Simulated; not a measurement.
Reactions of C$_{2}$H$_{7}$AlSSi (`C=[C]([AlH2])[SiH2]S`).

Program: an electronic-structure code. Geometries: PBE0-D4/def2-TZVP. ΔE: electronic, gas phase. CBS: MP2 limit from def2 TZ/QZ plus the TZ coupled-cluster correction, frozen cores. This one scheme is used for every species. For Ge, Se outer-core shells are correlated without core-valence functions, which leaves a few kJ/mol of doubt a bond. Scalar relativity is left out up to krypton. Each species was taken in one conformer, which may not be the lowest. Close contacts that the SMILES don't draw, and that count in the energies: S···Al 2.57 Å in `C=[C]([AlH2])[SiH2]S`.

**Question.** Order these by ΔE at CCSD(T)/CBS, lowest first. (Estimate.)
A. `C=[C]([AlH2])[SiH2]S` + NH₃ → `N[SiH2]S` + `C=[CH][AlH2]`
B. `C=[C]([AlH2])[SiH2]S` + `C[SiH2]N` → `C[SiH2][NH][AlH2]` + `C=C[SiH2]S`
C. `C=[C]([AlH2])[SiH2]S` + `[Cl][GeH3]` → `[AlH2][GeH3]` + `C=C(Cl)[SiH2]S`
D. `C=[C]([AlH2])[SiH2]S` + `CC1C=C1` → `C[C]1([AlH2])C=C1` + `C=C[SiH2]S`
E. `C=[C]([AlH2])[SiH2]S` + `O[SiH2]O[SiH](F)F` → `F[SiH](F)O[SiH2]S` + `C=[C]([AlH2])[SiH2]O`
F. `C=[C]([AlH2])[SiH2]S` + `C[Se][SiH2]O` → `C[Se][SiH2]S` + `C=[C]([AlH2])[SiH2]O`
G. `C=[C]([AlH2])[SiH2]S` + `N[SiH3]` → `[SiH3]N[SiH2]S` + `C=[CH][AlH2]`
H. `C=[C]([AlH2])[SiH2]S` + `CC(N)=S` → `CC(=S)[NH][AlH2]` + `C=C[SiH2]S`

**Answer.** B (-79.9 kJ/mol), H (-62.3 kJ/mol), G (-39.4 kJ/mol), A (-21.5 kJ/mol), F (+11.3 kJ/mol), E (+32.4 kJ/mol), D (+47.4 kJ/mol), C (+127.6 kJ/mol).

Largest T1 diagnostic: 0.017, for `CC(=S)[NH][AlH2]`.

Wall-clock times of runs on species here (4 to 12 atoms): PBE0-D4/def2-TZVP relaxation (21 runs), 2.4 s to 2.8 min each; PBE0-D4/def2-TZVP vibrational analysis (13 runs), 7.5 s to 3.7 min each. They ran on 2 to 4 threads of various AMD EPYC, Arm Neoverse and Intel Xeon processors (where recorded). Some hosts were shared, and the program was a development build.
